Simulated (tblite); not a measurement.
Computed values, GFN2-xTB/tblite, gas phase, harmonic and unscaled. This tight-binding method is rough: wavenumbers can miss measured ones by several per cent, in bad cases by 10 to 20. Modes of hydrogen on phosphorus and silicon can be 10 to 20 % off. One conformer each. Thermal functions are those of the rigid rotor and harmonic oscillator, without mixing of conformers.

**Question.** Order these by their heat capacity Cp at 298.15 K, highest first (J/(mol K)).
A. `C[C@@H]1[SiH2]C1(C=C)C=C`
B. `C[Si@@]1(P)C[C@H](OC=O)[SiH2]O1`
C. `FC(F)[C@@H]([C@H](F)CF)O`
D. `C#Cc1cccc(Cl)c1CC`
E. `C(C)N(N([SiH3])CC)C`

**Answer.** B (212.4), E (188.9), D (179.2), A (172.3), C (146.6).

```csv
SMILES,atoms,mass (u),symmetry number,modes under 300 cm⁻¹,ZPE (kJ/mol),S translation (J/(mol K)),S rotation,S vibration,S,Cp
C[Si@@]1(P)C[C@H](OC=O)[SiH2]O1,21,194.00,1,11,381.8,174.6,130.1,186.7,491.4,212.4
CCN(C)N([SiH3])CC,24,132.11,1,11,535.5,169.8,121.9,149.0,440.7,188.9
C#Cc1cccc(Cl)c1CC,20,164.04,1,8,400.6,172.5,128.0,131.2,431.7,179.2
C=CC1(C=C)[SiH2][C@H]1C,20,124.07,1,8,421.7,169.0,120.8,121.7,411.6,172.3
O[C@@H](C(F)F)[C@H](F)CF,15,146.04,1,7,267.6,171.0,122.8,120.2,414.1,146.6
```

Entropies and Cp are for 298.15 K and 1 bar.

Timing: 5 timed runs behind this (GFN2-xTB harmonic vibrations; inputs of 15 to 24 atoms) needed 0.4 to 1.8 s of wall time each (median 1.4 s), on one thread of various Arm Neoverse and Intel Xeon processors. The hosts were shared with other jobs.
